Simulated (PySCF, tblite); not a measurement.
Isomers of CH14N2OSi4. Method: GFN2-xTB as coded in tblite; computed harmonic values from a numerical Hessian at the method's own geometry, unscaled. The method is semi-empirical: single wavenumbers can be off by several per cent or more. Modes of hydrogen on silicon can be 10 to 20 % off. One conformer each.

Electronic energies: PBE0/pcSseg-1 single points on the GFN2-xTB geometries (PySCF, gas phase).

| SMILES | electronic energy, lowest = 0 (kJ/mol) |
| --- | --- |
| C[SiH2][Si@](N)(O)N([SiH3])[SiH3] | 82.3 |
| C[SiH2]N([SiH2]N)[SiH2]O[SiH3] | 0.0 |
| C[SiH2]N([SiH3])[Si@](N)(O)[SiH3] | 75.4 |
| CN[SiH2]O[SiH2]N([SiH3])[SiH3] | 76.1 |
| N[SiH2]O[SiH2]N([SiH3])C[SiH3] | 130.9 |

Question: How do GFN2-xTB zero-point energies change the relative energies?

Answer: 
```json
{"SMILES": "C[SiH2]N([SiH2]N)[SiH2]O[SiH3]", "ZPE (kJ/mol)": "384.3", "of it from modes above 1550 cm⁻¹": "216.6", "electronic (kJ/mol)": "0.0", "with ZPE, lowest = 0 (kJ/mol)": "0.0", "lowest mode (cm⁻¹)": "19", "rings": "0"}
{"SMILES": "C[SiH2]N([SiH3])[Si@](N)(O)[SiH3]", "ZPE (kJ/mol)": "385.6", "of it from modes above 1550 cm⁻¹": "223.9", "electronic (kJ/mol)": "75.4", "with ZPE, lowest = 0 (kJ/mol)": "76.7", "lowest mode (cm⁻¹)": "16", "rings": "0"}
{"SMILES": "CN[SiH2]O[SiH2]N([SiH3])[SiH3]", "ZPE (kJ/mol)": "380.6", "of it from modes above 1550 cm⁻¹": "207.7", "electronic (kJ/mol)": "76.1", "with ZPE, lowest = 0 (kJ/mol)": "72.4", "lowest mode (cm⁻¹)": "10", "rings": "0"}
{"SMILES": "C[SiH2][Si@](N)(O)N([SiH3])[SiH3]", "ZPE (kJ/mol)": "385.5", "of it from modes above 1550 cm⁻¹": "223.6", "electronic (kJ/mol)": "82.3", "with ZPE, lowest = 0 (kJ/mol)": "83.5", "lowest mode (cm⁻¹)": "15i", "rings": "0"}
{"SMILES": "N[SiH2]O[SiH2]N([SiH3])C[SiH3]", "ZPE (kJ/mol)": "378.4", "of it from modes above 1550 cm⁻¹": "211.4", "electronic (kJ/mol)": "130.9", "with ZPE, lowest = 0 (kJ/mol)": "125.1", "lowest mode (cm⁻¹)": "21", "rings": "0"}
```

The zero-point energies span 7.2 kJ/mol, from `N[SiH2]O[SiH2]N([SiH3])C[SiH3]` to `C[SiH2]N([SiH3])[Si@](N)(O)[SiH3]`. Slightly imaginary modes are left out of the zero-point energy: `C[SiH2][Si@](N)(O)N([SiH3])[SiH3]` 15.1i cm⁻¹. The lowest isomer stays, but the order above it changes.

Question: And how do the electronic energies of GFN2-xTB itself compare?

Answer: `C[SiH2]N([SiH2]N)[SiH2]O[SiH3]` 15.3; `C[SiH2]N([SiH3])[Si@](N)(O)[SiH3]` 228.6; `CN[SiH2]O[SiH2]N([SiH3])[SiH3]` 0.0; `C[SiH2][Si@](N)(O)N([SiH3])[SiH3]` 226.3; `N[SiH2]O[SiH2]N([SiH3])C[SiH3]` 90.9 kJ/mol, lowest = 0. Against the energies above, taken from the same isomer `C[SiH2]N([SiH2]N)[SiH2]O[SiH3]`, the largest difference is 137.9 kJ/mol.

Wall-clock times with 22 atoms in the input: PBE0/pcSseg-1 NMR shielding in PySCF (5 runs), 37 to 46 s each. They ran on one thread of Intel Xeon 6975P-C. The times give a sense of scale. The hosts were shared with other jobs, which can slow a run.
